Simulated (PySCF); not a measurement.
**Mössbauer contact densities of trans-PtH(PF3)2Me (SMILES [H][Pt]([CH3])(<-[P](F)(F)F)<-[P](F)(F)F)**

Geometry (Å), atoms numbered from 1 in this order:
```xyz
14

Pt    0.5819   -0.0138    0.0133
H     2.2156   -0.0662    0.0765
P     0.6300    2.1731    0.2785
F     1.9816    2.9765    0.2765
F     0.0169    2.7362    1.6149
F    -0.1592    3.0488   -0.7648
C    -1.5690    0.0462   -0.0932
H    -2.0337   -0.7970    0.4412
H    -1.8768   -0.0170   -1.1499
H    -2.0107    0.9622    0.3270
P     0.5703   -2.2097   -0.2017
F     1.8591   -2.9814   -0.6654
F    -0.4558   -2.8630   -1.2016
F     0.2303   -3.0387    1.0919
```

Calculated values (PySCF integrals, density fitting): densities at the nuclei, PBE0/pcSseg-1 (x2c-TZVPall-2c with s functions decontracted on Pt, pcSseg-1 with s functions decontracted on P), two-component X2C with spin–orbit coupling (screened-nuclear two-electron part), no solvent, Gaussian nuclear model, PBE0-D3(BJ)/def2-SVP geometry.

The absolute density hangs on the tight functions of the basis by several per cent; differences between compounds at one level are what counts.

Problem. Mössbauer isomer shifts follow the change of the electron density at the nucleus. How does it differ from a standard at the same level?

Solution. Pt1: +27.3 bohr⁻³ against PtCl6(2-), on a total of 1806006 (Mulliken charge -1.07; without picture change the total would be 2.83 times as large).

Run time: the PySCF run behind this (14 atoms in its input) needed 18 min of wall time on one thread of Intel Xeon Platinum 8259CL, with a peak memory of 2.6 GiB. The host was shared with other jobs, which can slow a run.
